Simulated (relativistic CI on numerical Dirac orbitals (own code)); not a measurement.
**Electric-dipole transitions in No²¹⁺**

Calculated at this level of theory: Dirac-Coulomb-Breit CI, orbitals from a KLI potential per configuration, QED by a radiative potential, unscaled Slater integrals (own radial code, finite nucleus).

CI space (outside the closed core [Xe] 4f14): 5d10 5f 6s2, 5d10 5f2 6s, 5d10 5f 6s 6p, 5d10 6s2 6p, 5d10 6s 6p2, 5d10 5f 6s 6d, 5d10 6s2 5g, 5d9 5f2 6s2, 5d10 6s2 6d, 5d10 5f2 6d, 5d10 5f 6s 6f, 5d10 5f2 5g, 5d10 5f 6p 6d, 5d10 5f 6s 6g, 5d10 6s2 7s, 5d10 5f 6s 5g, 5d10 5f 5g 6p, 5d10 6s2 6f, 5d10 6s 6p 6f, 5d10 5f 6s 7s, 5d10 6s 6d2, 5d9 5f 6s2 5g, 5d10 6s2 7p, 5d10 5f3, 5d9 5f4, 5d10 5f 6p2, 5d10 6p3, 5d10 5g 6p2, 5d9 5f2 6p2, 5d10 5f2 6p, 5d9 5f3 6p, 5d10 6s 6p 6d, 5d10 6p2 6d, 5d10 6p 6d2, 5d10 6s 5g 6p, 5d10 5g 6p 6d. Double excitations out of closed p, d and f shells are left out; levels of such configurations are missing from the list, as are those of other unlisted configurations, and high levels can miss mixing partners. Some configurations lack a partner that the ground configuration has and come out too high, among them 5d10 6s2 7s, 5d10 6s2 6f, 5d9 5f 6s2 5g, 5d10 6s2 7p.

```tsv
λ vac (Å)	Lower	Upper	A (s⁻¹)	gf	Branching (%)
103.54	5d10 5f 6s2 2F°_7/2 [2]	5d10 6s2 6d 2D_5/2 [187]	1.42e+11	1.37e+00	58.4
105.06	5d10 5f2 6s 4H_13/2 [13]	5d10 5f 6s 6d 4G°_11/2 [210]	1.66e+11	3.30e+00	50.7
105.33	5d10 5f2 6s 2I_13/2 [21]	5d10 5f 6s 6d 2H°_11/2 [219]	2.21e+11	4.41e+00	57.8
106.47	5d10 5f2 6s 4H_9/2 [4]	5d10 5f 6s 6d 4G°_7/2 [193]	1.92e+11	2.61e+00	35.2
106.83	5d10 5f2 6s 4H_7/2 [3]	5d10 5f 6s 6d 4G°_5/2 [189]	1.87e+11	1.92e+00	34.8
127.50	5d10 6s2 6p 2P°_1/2 [18]	5d10 6s2 6d 2D_3/2 [186]	4.35e+11	4.24e+00	73.2
128.93	5d10 5f 6s 6p 4G_7/2 [32]	5d10 5f 6s 6d 4H°_9/2 [191]	2.93e+11	7.30e+00	78.5
129.61	5d10 5f 6s 6p 2G_9/2 [50]	5d10 5f 6s 6d 4H°_11/2 [199]	2.60e+11	7.85e+00	67.4
158.22	5d10 5f2 6s 2I_11/2 [24]	5d10 5f2 6p 2H°_9/2 [166]	1.14e+11	4.26e+00	88.5
159.31	5d10 5f2 6s 4H_7/2 [3]	5d10 5f2 6p 4G°_5/2 [124]	1.12e+11	2.55e+00	87.4
160.86	5d10 5f2 6s 4H_9/2 [8]	5d10 5f2 6p 2G°_9/2 [137]	5.72e+10	2.22e+00	49.6
161.23	5d10 5f2 6s 2I_13/2 [21]	5d10 5f2 6p 2K°_15/2 [161]	1.02e+11	6.35e+00	99.9
161.51	5d10 5f2 6s 4H_13/2 [13]	5d10 5f2 6p 2I°_13/2 [144]	5.66e+10	3.10e+00	51.9
161.51	5d10 5f 6s2 2F°_7/2 [2]	5d10 5f 6s 6p 2D_5/2 [120]	1.39e+11	3.27e+00	99.0
161.62	5d10 5f2 6s 4F_5/2 [6]	5d10 5f2 6p 4G°_7/2 [127]	7.35e+10	2.30e+00	65.3
161.98	5d10 5f2 6s 4H_13/2 [13]	5d10 5f2 6p 4I°_15/2 [142]	1.05e+11	6.60e+00	99.8
162.10	5d10 5f 6s2 2F°_5/2 [1]	5d10 5f 6s 6p 2D_3/2 [114]	1.09e+11	1.71e+00	99.4
162.16	5d10 5f2 6s 4H_9/2 [4]	5d10 5f2 6p 4I°_11/2 [123]	9.67e+10	4.57e+00	91.3
162.26	5d10 5f2 6s 4H_11/2 [7]	5d10 5f2 6p 4I°_13/2 [132]	9.69e+10	5.36e+00	90.2
162.66	5d10 5f2 6s 4H_7/2 [3]	5d10 5f2 6p 4H°_9/2 [122]	4.43e+10	1.76e+00	39.3
162.83	5d10 5f 6s2 2F°_5/2 [1]	5d10 5f 6s 6p 2G_7/2 [113]	1.38e+11	4.38e+00	98.1
162.90	5d10 5f2 6s 2G_9/2 [20]	5d10 5f2 6p 2H°_11/2 [152]	9.93e+10	4.74e+00	93.0
162.90	5d10 5f2 6s 4H_7/2 [3]	5d10 5f2 6p 4H°_7/2 [121]	6.81e+10	2.17e+00	57.7
163.10	5d10 5f 6s2 2F°_7/2 [2]	5d10 5f 6s 6p 2G_9/2 [119]	1.44e+11	5.74e+00	100.0
164.13	5d10 5f2 6s 2H_9/2 [10]	5d10 5f2 6p 4G°_11/2 [133]	6.77e+10	3.28e+00	62.3
164.38	5d10 5f2 6s 4H_9/2 [8]	5d10 5f2 6p 2H°_11/2 [131]	5.72e+10	2.78e+00	52.1
164.59	5d10 5f2 6s 4H_9/2 [4]	5d10 5f2 6p 4H°_9/2 [122]	6.20e+10	2.52e+00	55.0
164.83	5d10 5f 6s2 2F°_7/2 [2]	5d10 5f 6s 6p 2F_7/2 [117]	1.32e+11	4.31e+00	98.6
165.48	5d10 5f2 6s 2I_13/2 [21]	5d10 5f2 6p 2I°_13/2 [150]	6.52e+10	3.75e+00	58.6
166.28	5d10 5f 6s2 2F°_5/2 [1]	5d10 5f 6s 6p 2F_5/2 [108]	1.00e+11	2.49e+00	97.2
```

Terms are leading LS components. Brackets give the number of a level in order of energy, since labels repeat. The list gives strong lines, with weight on those to low levels, without lines whose two gauges differ by over a factor of 2.5, among the lowest 400 of 6358 levels, so that lines to higher ones, which can be the strongest, are missing. Levels whose partners in the same complex of configurations lie outside the list can be far off, and so can their lines. Rates are taken at the computed energies, electric ones in the length gauge.

At this charge transitions that keep the count of f electrons are usually good to a few per cent. Terms inside the open d or f shell come out 10 to 20 % too wide with unscaled integrals. Levels that differ in their count of f electrons can be misplaced by several ten thousand cm⁻¹, since the correlation energy of f electrons is missing or only estimated; rates across such gaps can be off by orders of magnitude.

LS names give the leading component of a level, which can be under half, so a name can repeat, a term be missing and a line seem to break the LS rules.

The calculation behind this took 11 s of wall time on one thread of Arm Neoverse V2. The host was shared with other jobs, which can slow a run.
